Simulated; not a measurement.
Reactions of `C[Se][SnH3]`.

Program: an electronic-structure code. Geometries: PBE0-D4/def2-TZVP. ΔE: electronic, gas phase. CCSD(T)/CBS is the MP2 limit (def2-TZVPP, def2-QZVPP) plus CCSD(T) − MP2 in def2-TZVPP, frozen cores. This one scheme is used for every species. Functionals use def2-TZVPP. Elements past krypton have def2 core potentials. For Br, Ga, Se, Sn outer-core shells are correlated without core-valence functions, which leaves a few kJ/mol of doubt a bond. Scalar relativity is left out up to krypton. Each species was taken in one conformer, which may not be the lowest.

```
                                                                     reaction  CCSD(T)/CBS(def2) (kcal/mol)
                                 `C[Se][SnH3]` + CH₃OH → `C[Se]CO` + `[SnH4]`                          24.6
                                `C[Se][SnH3]` + H₂O → `[OH][SnH3]` + `C[SeH]`                          15.7
      `C[Se][SnH3]` + `[F][Ga]([F])[Br]` → `C[Se][Ga]([F])[F]` + `[Br][SnH3]`                             ?
                    `C[Se][SnH3]` + `O=C=NBCl` → `C[Se]BCl` + `O=C=[N][SnH3]`                          12.1
         `C[Se][SnH3]` + `C[SiH]1CO1` → `[SnH3][SiH]1CO1` + dimethyl selenide                          23.8
                    `C[Se][SnH3]` + `CCOB(O)O` → `C[Se]B(O)O` + `CC[O][SnH3]`                          31.0
               `C[Se][SnH3]` + `[F][GaH][F]` → `C[Se][Ga]([F])[F]` + `[SnH4]`                          -4.0
                          `C[Se][SnH3]` + silanol → `C[Se][SiH2]O` + `[SnH4]`                           2.9
                         `C[Se][SnH3]` + `CB(N)S` → `CSB(C)N` + `[SeH][SnH3]`                             ?
`C[Se][SnH3]` + `C[SiH2][Al]([F])[F]` → `C[Se][Al]([F])[F]` + `C[SiH2][SnH3]`                             ?
```

Q: Fill in the missing values. (Best estimate.)

A: The calculation gave: `C[Se][SnH3]` + `[F][Ga]([F])[Br]` → `C[Se][Ga]([F])[F]` + `[Br][SnH3]`: -4.9 kcal/mol; `C[Se][SnH3]` + `CB(N)S` → `CSB(C)N` + `[SeH][SnH3]`: +0.7 kcal/mol; `C[Se][SnH3]` + `C[SiH2][Al]([F])[F]` → `C[Se][Al]([F])[F]` + `C[SiH2][SnH3]`: -13.1 kcal/mol.

Largest T1 diagnostic: 0.016, for `O=C=NBCl`.

Wall times of runs on species here (3 to 13 atoms): PBE0-D4/def2-TZVPP single point (28 runs), 0.2 to 6.5 s each on 2 to 4 threads, plus one NVIDIA H100 GPU for one of the runs; PBE0-D4/def2-TZVP relaxation (28 runs), 0.8 to 76 s each on 2 to 4 threads, plus one NVIDIA H100 GPU for 2 of the runs; CCSD(T)/def2-QZVPP single point (5 runs), 1.4 s to 1.9 min each on 2 to 4 threads, plus one NVIDIA H100 GPU for one of the runs; PBE0-D4/def2-TZVP vibrational analysis (22 runs), 0.8 s to 3 min each on 2 to 4 threads. They ran on various AMD EPYC, Arm Neoverse and Intel Xeon processors (where recorded). Some hosts and some GPUs were shared with other jobs. The program was a development build.
